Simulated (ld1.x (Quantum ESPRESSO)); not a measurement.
## Building the TM potential for tungsten (W) (LDA (PZ), fully relativistic).

- Element: W
- Generator: ld1.x (Quantum ESPRESSO) 7.5
- Type: norm-conserving Troullier–Martins (Kleinman–Bylander form)
- Functional: LDA (PZ)
- Relativity: fully relativistic
- Frozen core: [Kr] 4d10 4f14
- Valence charge: 14
- Reference configuration: 5s2 5p6 5d4 6s0 6p0 (charge +2)
- Partial waves: 5p (bound): rc 1.50 bohr; 5d (bound): rc 1.40 bohr; 5s (bound): rc 1.20 bohr
- Local potential: the s channel
- Core correction: a·sin(br)/r model core inside 1.00 bohr

Open shells are filled in proportion to 2j + 1 (rel_dist='average').

All-electron outer shells of the reference configuration (LDA (PZ), scalar-relativistic, ld1.x):

```tsv
shell	level (eV)	outermost node (bohr)	outermost maximum (bohr)
5s	-95.50	0.53	0.96
5p	-59.58	0.57	1.09
4f	-49.69	–	0.43
5d	-20.20	0.63	1.49
6s	-19.64	1.27	2.48
6p	-13.17	1.51	3.07
```

Question: Does the generator finish with these settings?

Answer: Yes, a potential is produced.

Question: Tests: 5s2 5p6 5d4 6s2 6p0; 5s2 5p6 5d4 6s1 6p0; 5s2 5p6 5d3 6s0 6p0; 5s2 5p6 5d4 6s0 6p1; 5s2 5p6 5d5 6s0 6p0; 5s2 5p6 5d4 6s1.5 6p0; 5s1 5p6 5d4 6s2 6p0. Which has the largest error in its energy relative to the reference configuration, and how large is it?

Answer: 5s2 5p6 5d4 6s0 6p1, with +365 meV (all-electron minus pseudo) on -10.53 eV.

A Bessel basis up to 400 Ry misses an occupied level by 0.02 Ry, so cutoffs and ghosts were not judged.

Cost: the calculation behind this took 2.4 s of wall time on one thread (processor not recorded).
